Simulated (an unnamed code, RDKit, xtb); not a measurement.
System: dibromo(difluoro)germane, sum formula GeBr2F2, charge 0, multiplicity 1. SMILES: [F][Ge]([F])([Br])[Br]

Atoms: F1, Ge2, F3, Br4, Br5. Bonds: F1-Ge2, Ge2-F3, Ge2-Br4, Ge2-Br5.

Optimised bond lengths (Å) and angles (degrees) at several levels: GFN-FF with xtb; UFF with RDKit; GFN1-xTB with xtb; GFN2-xTB with xtb; r2SCAN/def2-TZVP with the unnamed code; PBE0/def2-TZVP with the unnamed code; wB97X-V/def2-TZVP with the unnamed code.

```
coordinate   GFN-FF    UFF  GFN1-xTB  GFN2-xTB  r2SCAN/def2-TZVP  PBE0/def2-TZVP  wB97X-V/def2-TZVP
-----------  ------  -----  --------  --------  ----------------  --------------  -----------------
F1-Ge2        1.705  1.756     1.673     1.740             1.711           1.710              1.710
Ge2-F3        1.705  1.756     1.673     1.739             1.711           1.710              1.710
Ge2-Br4       2.312  2.328     2.280     2.273             2.256           2.254              2.245
F1-Ge2-F3     105.7  109.5     106.7     100.6             105.2           105.3              105.5
F1-Ge2-Br4    107.8  109.5     108.4     109.4             109.1           109.2              109.1
Br4-Ge2-Br5   119.3  109.5     116.1     117.4             114.7           114.5              114.3
```
